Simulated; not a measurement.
Results of a calculation; reference values are marked as such.
Species: Ts II. Configuration: [Rn] 5f14 6d10 7p(up 2.5, down 2.5) 7s(up 0.5, down 0.5) (fractional occupations, a model configuration). Code: a radial shooting solver on a logarithmic mesh with Libxc functionals. Model: scalar-relativistic Kohn-Sham, PBE, spin-polarised, spherical densities, point nucleus.

Unscreened Slater integrals over Kohn-Sham orbitals (eV). They are taken over the spin-up orbitals.

F0(7p,7p): 9.3336
F2(7p,7p): 5.1273
F0(7p,7s): 10.704
G1(7p,7s): 5.0897
F0(7p,6d): 11.317
F2(7p,6d): 3.9992
G1(7p,6d): 1.5764
G3(7p,6d): 1.3314
F0(7p,6p): 11.675
F2(7p,6p): 3.0340
G0(7p,6p): 0.45859
G2(7p,6p): 0.64941
F0(7s,7s): 13.468
F0(7s,6d): 15.112
G2(7s,6d): 5.0948
F0(7s,6p): 16.039
G1(7s,6p): 2.2238
F0(6d,6d): 18.307
F2(6d,6d): 9.8957
F4(6d,6d): 6.7367
F0(6d,6p): 20.430
F2(6d,6p): 10.426
G1(6d,6p): 11.965
G3(6d,6p): 7.6181
F0(6p,6p): 23.872
F2(6p,6p): 13.118

Derived for the open shells (J is the average intra-shell exchange parameter used in DFT+U). 7p: J = F2/5 = 1.025 eV.

Run time: the run behind this needed 0.55 s of wall time on one thread (processor not recorded).
